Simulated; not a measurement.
The cluster Cu3H4. Charge 0, multiplicity 2. Geometry relaxed at PBE-D4/def2-SVP.

```xyz
7

Cu    1.1772   -0.9222   -0.3646
Cu    0.5478    1.2242   -0.8892
Cu   -0.9112   -0.0016    0.5878
H    -0.0059   -1.4270    0.6202
H    -1.8370   -0.7866    1.5419
H    -0.8304    1.6104   -0.1680
H     1.8596    0.3028   -1.3282
```

The relaxation made no stability test and no search for a lower SCF solution. The structure comes from a short search, and lower isomers may exist.

(1) Estimate the harmonic wavenumbers at UKS PBE-D4/def2-SVP (unscaled). Is this a minimum?

## Answers

(1) 148, 171, 176, 263, 303, 327, 356, 521, 908, 981, 1036, 1282, 1351, 1454, 1593 cm⁻¹. Yes, no mode is imaginary beyond noise. Zero-point energy 65.0 kJ/mol. Run time 67 s (4 threads of Arm Neoverse V1 on a shared host).
